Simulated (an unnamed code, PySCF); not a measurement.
CF₃, SMILES F[C-](F)F, charge -1. Atoms are numbered in the order given.

```xyz
4

C      0.0000     0.0346    -0.5469
F      1.0932    -0.6411     0.0798
F      0.0000     1.2477     0.2099
F     -1.0932    -0.6411     0.0798
```
Charge -1, spin multiplicity 1.

Coordinates come from a ωB97X-D3(BJ)/def2-SVPD optimisation.

Two levels are set side by side: PBE-D3(BJ)/def2-SVPD (unnamed code) and ωB97X-D3(BJ)/def2-SVPD (PySCF). Each level has its own optimised geometry; the coordinates shown are those of the second. Frequencies come from the Hessian of PySCF at each geometry. Differences are taken from unrounded values.

| quantity | ωB97X-D3(BJ) |
|---|---|
| mean bond length (Å) | 1.430 |
| bond C1–F2 (Å) | 1.430 |
| bond C1–F3 (Å) | 1.430 |
| bond C1–F4 (Å) | 1.430 |
| highest harmonic wavenumber (cm⁻¹) | 998 |
| mean harmonic wavenumber (cm⁻¹) | 687 |
| zero-point energy (kcal/mol) | 5.89 |

**Question.** What does PBE-D3(BJ) give, and how far is it from ωB97X-D3(BJ)? (An estimate is asked for; the answer gives what the named calculation found.)

**Answer.** 
```tsv
quantity	PBE-D3(BJ)	PBE-D3(BJ) minus ωB97X-D3(BJ)
mean bond length (Å)	1.450	0.020
bond C1–F2 (Å)	1.450	0.020
bond C1–F3 (Å)	1.450	0.020
bond C1–F4 (Å)	1.450	0.020
highest harmonic wavenumber (cm⁻¹)	907	-91
mean harmonic wavenumber (cm⁻¹)	621	-66
zero-point energy (kcal/mol)	5.33	-0.57
```

GGA bonds tend to be longer and softer than those of functionals with exact exchange. Differences between two approximate levels are no errors against the true value.
